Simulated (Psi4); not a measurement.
The Psi4 input:
```
memory 2 GB

molecule {
1 1
O     0.05586026   -0.68329506    0.10783272
C    -0.01267142    0.78735284    0.04115579
C     1.38355249   -1.24026318   -0.03569941
C    -1.46605047    1.19333821   -0.02607106
H     0.46194579    1.14755225    0.95586541
H     0.54921487    1.13949274   -0.82841198
H     1.30407869   -2.32340103    0.04514691
H     1.83952611   -0.96559385   -0.98766160
H     1.99255470   -0.86591714    0.78630868
H    -1.93476522    0.85317512   -0.94730704
H    -2.01811662    0.80424113    0.82553218
H    -1.53452893    2.27727882   -0.00067742
H    -0.53577495   -1.04303488   -0.58776898
}

set {
  basis 3-21g
}

energy('ccsd')
print_variables()
```

Predict the nuclear repulsion energy from CCSD/3-21G (Psi4).

141.8468 Eh

What is the computed MP2 correlation energy (CCSD/3-21G)?

-0.3959 Eh

Estimate the coupled-cluster correlation energy (without the perturbative part) that CCSD/3-21G returns for this input.

-0.4410 Eh

What is the computed total energy (CCSD/3-21G)?

-192.811521 Ha
